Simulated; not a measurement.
Neutral copernicium, 112 electrons, occupied as [Rn] 5f14 6d8 7s2 7p2 (a chosen configuration; the ground configuration is not known). Calculated with a radial shooting solver on a logarithmic mesh with Libxc functionals: scalar-relativistic Kohn-Sham, BLYP, spin-polarised, spherical densities, point nucleus; open shells are filled with parallel spins first (spin-orbit coupling, left out, can overturn this in heavy ions).

Radial electron density D(r) = 4 pi r^2 rho(r):

```
   r/bohr * D(r) (the largest magnitude, 231, reaches the edge; | marks zero)
0.0005249 |        *
0.0007287 |            *
 0.001012 |                *
 0.001404 |                      *
 0.001949 |                            *
 0.002685 |                                   *
 0.003727 |                                        *
 0.005173 |                                         *
 0.007182 |                                       *
  0.00997 |                                   *
  0.01373 |                                   *
  0.01906 |                                          *
  0.02646 |                                                     *
  0.03673 |                                                     *
  0.05099 |                                            *
  0.07021 |                                                *
  0.09747 |                                                      *
   0.1353 |                                       *
   0.1878 |                                         *
   0.2587 |                                    *
   0.3591 |                  *
   0.4985 |                 *
    0.692 |            *
   0.9606 |      *
    1.323 |   *
    1.836 | *
    2.549 |*
    3.539 *
    4.912 *
    6.765 *
    9.391 *
    13.04 *
```

D(r) has 5 maxima, at r = 0.00513, 0.0308, 0.0907, 0.212, 0.491 bohr, and minima at 0.0122, 0.0552, 0.154, 0.405 bohr, inside which lie 1.78, 10.51, 30.17, 62.80 electrons.

Timing: the run behind this took 0.47 s on one thread (processor not recorded).
